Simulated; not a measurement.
B(SeMe2)H3 (C2H9BSe), 13 atoms. Hardware: 4 threads of Arm Neoverse V2 on a shared host.

Correlated methods freeze 12 core orbitals; core or outer-core shells of Se are correlated, in sets that lack core-valence functions.

Problem. How many basis functions does each of these runs have, and roughly what does it cost? r2SCAN-D4/def2-TZVP, charge 0 triplet at the geometry of the charge 0 singlet, energy, from earlier orbitals; r2SCAN-D4/def2-TZVPD, charge 0 singlet, energy, from earlier orbitals; PBE0-D4/def2-SVP, charge -1 doublet at the geometry of the charge 0 singlet, energy with a search over starts; PBE0-D4/def2-SVP, charge 0 singlet, energy with a search over starts; revPBE-D4/def2-TZVP, charge 0 singlet, energy, from earlier orbitals; PBE0-D4/def2-TZVP, charge 0 singlet, energy, from earlier orbitals; PBE0-D4/def2-TZVPD, charge -1 doublet at the geometry of the charge 0 singlet, energy, from earlier orbitals; PBE-D4/def2-TZVPD, charge 0 singlet, energy, from earlier orbitals; PBE-D4/def2-TZVP, charge 1 doublet at the geometry of the charge 0 singlet, energy, from earlier orbitals; RPA@PBE/def2-TZVP, charge 0 singlet, energy, from earlier orbitals; BHLYP-D4/def2-TZVP, charge 0 singlet, energy, from earlier orbitals; PBE0-D4/def2-SVP, charge 0 singlet, energy, from earlier orbitals.

Solution. Other jobs shared the machine, so times can vary by a factor of up to 3. A dash marks memory too small to be measured apart from the calling script's.

```json
{"run": "PBE0-D4/def2-SVP, charge 0 singlet, energy, from earlier orbitals", "functions": "119", "fitting or Cholesky vectors": "1390", "wall time": "1.2 s", "peak host memory (GiB)": "–"}
{"run": "PBE0-D4/def2-SVP, charge 0 singlet, energy with a search over starts", "functions": "119", "fitting or Cholesky vectors": "1390", "wall time": "1.7 s", "peak host memory (GiB)": "–"}
{"run": "revPBE-D4/def2-TZVP, charge 0 singlet, energy, from earlier orbitals", "functions": "195", "fitting or Cholesky vectors": "1312", "wall time": "1.7 s", "peak host memory (GiB)": "–"}
{"run": "PBE0-D4/def2-TZVP, charge 0 singlet, energy, from earlier orbitals", "functions": "195", "fitting or Cholesky vectors": "1337", "wall time": "2.4 s", "peak host memory (GiB)": "–"}
{"run": "BHLYP-D4/def2-TZVP, charge 0 singlet, energy, from earlier orbitals", "functions": "195", "fitting or Cholesky vectors": "1512", "wall time": "2.5 s", "peak host memory (GiB)": "–"}
{"run": "PBE-D4/def2-TZVPD, charge 0 singlet, energy, from earlier orbitals", "functions": "249", "fitting or Cholesky vectors": "1395", "wall time": "2.9 s", "peak host memory (GiB)": "–"}
{"run": "RPA@PBE/def2-TZVP, charge 0 singlet, energy, from earlier orbitals", "functions": "195", "fitting or Cholesky vectors": "1367", "wall time": "4 s", "peak host memory (GiB)": "–"}
{"run": "PBE-D4/def2-TZVP, charge 1 doublet at the geometry of the charge 0 singlet, energy, from earlier orbitals", "functions": "195", "fitting or Cholesky vectors": "1312", "wall time": "5 s", "peak host memory (GiB)": "–"}
{"run": "PBE0-D4/def2-SVP, charge -1 doublet at the geometry of the charge 0 singlet, energy with a search over starts", "functions": "119", "fitting or Cholesky vectors": "1212", "wall time": "5.5 s", "peak host memory (GiB)": "–"}
{"run": "r2SCAN-D4/def2-TZVPD, charge 0 singlet, energy, from earlier orbitals", "functions": "249", "fitting or Cholesky vectors": "1395", "wall time": "6 s", "peak host memory (GiB)": "–"}
{"run": "r2SCAN-D4/def2-TZVP, charge 0 triplet at the geometry of the charge 0 singlet, energy, from earlier orbitals", "functions": "195", "fitting or Cholesky vectors": "1312", "wall time": "8.5 s", "peak host memory (GiB)": "–"}
{"run": "PBE0-D4/def2-TZVPD, charge -1 doublet at the geometry of the charge 0 singlet, energy, from earlier orbitals", "functions": "249", "fitting or Cholesky vectors": "1425", "wall time": "22 s", "peak host memory (GiB)": "1"}
```
